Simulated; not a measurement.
Results of a calculation; reference values are marked as such.
Xe3+, 51 electrons, occupied as [Kr] 4d10 5s1.5 5p3.5 (fractional occupations, a model configuration). Level of theory: scalar-relativistic Kohn-Sham, Wu-Cohen GGA, spin-polarised, spherical densities, finite nucleus; open shells are filled with parallel spins first (spin-orbit coupling, left out, can overturn this in heavy ions); Fermi nuclear charge, rms radius 4.7859 fm (a radial shooting solver on a logarithmic mesh with Libxc functionals).

Normalised radial functions P(r) = r R(r), r in bohr:

| r | 4p down | 5s up |
|---|---|---|
| 0.001231 | 0.0020 | 0.0329 |
| 0.001628 | 0.0032 | 0.0416 |
| 0.002155 | 0.0052 | 0.0522 |
| 0.002851 | 0.0085 | 0.0647 |
| 0.003772 | 0.0138 | 0.0792 |
| 0.004991 | 0.0225 | 0.0950 |
| 0.006657 | 0.0367 | 0.1112 |
| 0.008808 | 0.0586 | 0.1247 |
| 0.01165 | 0.0921 | 0.1317 |
| 0.01542 | 0.1415 | 0.1267 |
| 0.0204 | 0.2101 | 0.1025 |
| 0.02699 | 0.2981 | 0.0529 |
| 0.03572 | 0.3959 | -0.0235 |
| 0.04726 | 0.4775 | -0.1157 |
| 0.06253 | 0.4944 | -0.1935 |
| 0.08273 | 0.3826 | -0.2088 |
| 0.1095 | 0.0985 | -0.1166 |
| 0.1448 | -0.3159 | 0.0771 |
| 0.1932 | -0.6829 | 0.2752 |
| 0.2556 | -0.6947 | 0.2918 |
| 0.3382 | -0.2006 | 0.0402 |
| 0.4475 | 0.6067 | -0.3295 |
| 0.5921 | 1.2258 | -0.4697 |
| 0.7834 | 1.2709 | -0.1593 |
| 1.036 | 0.8493 | 0.4183 |
| 1.371 | 0.3745 | 0.8408 |
| 1.815 | 0.1044 | 0.8513 |
| 2.401 | 0.0167 | 0.5420 |
| 3.177 | 0.0013 | 0.2129 |
| 4.203 | 0.0000 | 0.0487 |
| 5.561 | 0.0000 | 0.0056 |

4p down: eigenvalue -175.16 eV, 2 radial nodes at r = 0.118, 0.364 bohr, <r> = 0.763 bohr, 90 % of the charge inside 1.11 bohr. 5s up: eigenvalue -51.789 eV, 4 radial nodes at r = 0.0331, 0.131, 0.349, 0.850 bohr, <r> = 1.74 bohr, 90 % of the charge inside 2.49 bohr.

The run behind this took 0.22 s on one thread (processor not recorded).
